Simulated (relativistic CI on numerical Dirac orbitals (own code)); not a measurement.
# Line list: Electric-dipole lines, Ts⁸⁴⁺

Method of calculation: Dirac-Coulomb-Breit CI, orbitals from a KLI potential per configuration, QED by a radiative potential, unscaled Slater integrals (own radial code, finite nucleus).

Configurations in the expansion (outside the closed core [Ar] 3d10): 4s²4p³, 4s²4p²4d, 4s4p⁴, 4s²4p4d², 4s²4p²4f, 4p⁵, 4s4p³4d, 4s²4p4f², 4s4p³4f, 4s²4p4d4f, 4p³4d², 4s4p²4d², 4p³4f², 4p⁴4d, 4s4p²4d4f, 4s²4p²5s. Levels of other configurations are missing.

| λ vac (nm) | Lower | Upper | A (s⁻¹) | gf | Branching (%) |
| --- | --- | --- | --- | --- | --- |
| 0.57175 | 4s²4p³ ²P°3/2 [1] | 4s²4p²5s ⁴P1/2 [64] | 1.15e+14 | 1.12e+00 | 99.9 |
| 0.77190 | 4s²4p²4d ²D5/2 [3] | 4s²4p4d² ²F°7/2 [63] | 4.96e+13 | 3.54e+00 | 89.8 |
| 0.77457 | 4s²4p²4d ²D3/2 [2] | 4s²4p4d² ²D°3/2 [36] | 1.45e+14 | 5.22e+00 | 99.9 |
| 0.77657 | 4s²4p²4d ²D5/2 [3] | 4s²4p4d² ²P°3/2 [62] | 8.68e+13 | 3.14e+00 | 96.3 |
| 0.77663 | 4s²4p²4f ²F°5/2 [4] | 4s²4p4d4f ²D3/2 [109] | 9.86e+13 | 3.57e+00 | 97.7 |
| 0.77695 | 4s²4p²4f ²F°5/2 [4] | 4s²4p4d4f ²F5/2 [108] | 9.10e+13 | 4.94e+00 | 96.2 |
| 0.77770 | 4s²4p²4f ²F°7/2 [5] | 4s²4p4d4f ²D5/2 [119] | 8.68e+13 | 4.72e+00 | 98.0 |
| 0.77775 | 4s²4p²4d ²D5/2 [3] | 4s²4p4d² ⁴D°5/2 [61] | 7.01e+13 | 3.82e+00 | 94.7 |
| 0.77817 | 4s²4p³ ²P°3/2 [1] | 4s²4p²4d ²P1/2 [18] | 9.09e+13 | 1.65e+00 | 99.9 |
| 0.77885 | 4s²4p³ ²P°3/2 [1] | 4s²4p²4d ²D3/2 [17] | 1.16e+14 | 4.24e+00 | 100.0 |
| 0.77938 | 4s²4p²4d ²D3/2 [2] | 4s²4p4d² ²P°1/2 [35] | 7.49e+13 | 1.36e+00 | 99.8 |
| 0.77991 | 4s²4p²4f ²F°7/2 [5] | 4s²4p4d4f ²G9/2 [118] | 8.82e+13 | 8.04e+00 | 98.4 |
| 0.78010 | 4s²4p³ ⁴S°3/2 [6] | 4s²4p²4d ⁴P1/2 [170] | 8.14e+13 | 1.49e+00 | 97.7 |
| 0.78116 | 4s²4p³ ⁴S°3/2 [6] | 4s²4p²4d ²F5/2 [169] | 2.68e+13 | 1.47e+00 | 41.2 |
| 0.78123 | 4s²4p³ ²P°3/2 [1] | 4s²4p²4d ²D5/2 [16] | 7.81e+13 | 4.29e+00 | 100.0 |
| 0.78183 | 4s²4p³ ⁴S°3/2 [6] | 4s²4p²4d ²D3/2 [167] | 5.96e+13 | 2.19e+00 | 67.3 |
| 0.78210 | 4s²4p²4f ²F°7/2 [5] | 4s²4p4d4f ²F7/2 [116] | 9.95e+13 | 7.30e+00 | 99.1 |
| 0.78284 | 4s²4p³ ²P°1/2 [8] | 4s²4p²4d ²D3/2 [171] | 6.09e+13 | 2.24e+00 | 98.4 |
| 0.78366 | 4s²4p²4f ²F°5/2 [4] | 4s²4p4d4f ²G7/2 [107] | 1.00e+14 | 7.37e+00 | 98.9 |
| 0.78555 | 4s²4p³ ²D°5/2 [7] | 4s²4p²4d ²F5/2 [169] | 3.82e+13 | 2.12e+00 | 58.6 |
| 0.78557 | 4s²4p³ ²D°5/2 [7] | 4s²4p²4d ²F7/2 [168] | 5.37e+13 | 3.98e+00 | 99.9 |
| 0.78766 | 4s²4p²4d ²D5/2 [3] | 4s²4p²4f ²F°5/2 [57] | 3.09e+13 | 1.72e+00 | 95.6 |
| 0.78891 | 4s²4p²4d ²D5/2 [3] | 4s²4p²4f ²F°7/2 [55] | 4.76e+13 | 3.55e+00 | 99.1 |
| 0.79792 | 4s²4p²4d ²D3/2 [2] | 4s²4p4d² ⁴G°5/2 [34] | 3.16e+13 | 1.81e+00 | 99.5 |
| 0.82933 | 4s²4p²4f ²F°5/2 [4] | 4s4p³4f ²G7/2 [93] | 2.24e+13 | 1.85e+00 | 80.5 |
| 0.83005 | 4s²4p²4d ²D5/2 [3] | 4s4p³4d ²D°5/2 [44] | 2.46e+13 | 1.52e+00 | 82.7 |
| 0.83060 | 4s²4p³ ²D°5/2 [7] | 4s4p⁴ ²D3/2 [152] | 5.92e+13 | 2.45e+00 | 77.1 |
| 0.83290 | 4s²4p²4f ²F°5/2 [4] | 4s4p³4f ²D3/2 [92] | 3.29e+13 | 1.37e+00 | 92.7 |
| 0.83301 | 4s²4p²4d ²D5/2 [3] | 4s4p³4d ²P°3/2 [43] | 2.81e+13 | 1.17e+00 | 90.2 |
| 0.83330 | 4s²4p²4d ²D3/2 [2] | 4s4p³4d ²F°5/2 [32] | 4.74e+13 | 2.96e+00 | 99.5 |
| 0.83330 | 4s²4p²4f ²F°7/2 [5] | 4s4p³4f ²D5/2 [104] | 3.33e+13 | 2.08e+00 | 96.8 |
| 0.83375 | 4s²4p³ ²P°3/2 [1] | 4s4p⁴ ²P3/2 [11] | 4.51e+13 | 1.88e+00 | 99.6 |
| 0.83706 | 4s²4p²4f ²F°7/2 [5] | 4s4p³4f ²G9/2 [102] | 3.33e+13 | 3.50e+00 | 96.5 |
| 0.83737 | 4s²4p²4f ²F°5/2 [4] | 4s4p³4f ²F5/2 [91] | 2.99e+13 | 1.89e+00 | 90.5 |
| 0.83744 | 4s²4p²4d ²D3/2 [2] | 4s4p³4d ²D°3/2 [29] | 2.45e+13 | 1.03e+00 | 98.7 |
| 0.83761 | 4s²4p²4f ²F°7/2 [5] | 4s4p³4f ²F7/2 [101] | 2.90e+13 | 2.44e+00 | 95.8 |
| 0.84179 | 4s²4p²4d ²D5/2 [3] | 4s4p³4d ⁴D°7/2 [41] | 2.95e+13 | 2.51e+00 | 92.6 |
| 0.84272 | 4s²4p³ ²D°5/2 [7] | 4s4p⁴ ²D5/2 [144] | 3.26e+13 | 2.08e+00 | 96.5 |
| 2.1494 | 4s²4p²4d ²G7/2 [15] | 4s²4p²4f ²H°9/2 [59] | 5.15e+12 | 3.57e+00 | 99.9 |
| 2.1956 | 4s²4p²4d ²D5/2 [16] | 4s²4p4d² ²F°7/2 [63] | 5.15e+12 | 2.98e+00 | 9.3 |
| 2.2083 | 4s²4p³ ⁴S°3/2 [6] | 4s²4p²4d ⁴P5/2 [27] | 4.98e+12 | 2.18e+00 | 85.4 |
| 2.2283 | 4s²4p³ ²D°5/2 [7] | 4s²4p²4d ²F7/2 [28] | 5.02e+12 | 2.99e+00 | 99.9 |
| 2.2455 | 4s4p⁴ ²P3/2 [11] | 4s4p³4d ²D°5/2 [44] | 4.72e+12 | 2.14e+00 | 15.9 |
| 2.2728 | 4s²4p³ ²P°3/2 [1] | 4s²4p²4d ²D5/2 [3] | 2.90e+12 | 1.35e+00 | 100.0 |
| 2.3270 | 4s²4p²4d ²F7/2 [28] | 4s²4p4d² ²G°9/2 [79] | 4.75e+12 | 3.86e+00 | 76.8 |

Terms are leading LS components. Brackets give the number of a level in order of energy, since labels repeat. The list gives strong lines, with weight on those to low levels, without lines whose two gauges differ by over a factor of 2.5, among the lowest 200 of 1603 levels, so that lines to higher ones, which can be the strongest, are missing. Levels whose partners in the same complex of configurations lie outside the list can be far off, and so can their lines. Rates are taken at the computed energies, electric ones in the length gauge.

At this charge energies of transitions that change n are usually good to better than 1 %, and those within a shell (Δn = 0) to a few per cent.

**Question.** From the table, what is the radiative lifetime of 4s²4p4d² ²F°7/2?

**Answer.** The listed rates from this level add up to about 5.47e+13 s⁻¹, 99 % of its decay; with all channels τ = 1.81e-14 s.

LS names give the leading component of a level, which can be under half, so a name can repeat, a term be missing and a line seem to break the LS rules.

Run time: the run behind this took 1.3 s of wall time on one thread (processor not recorded).
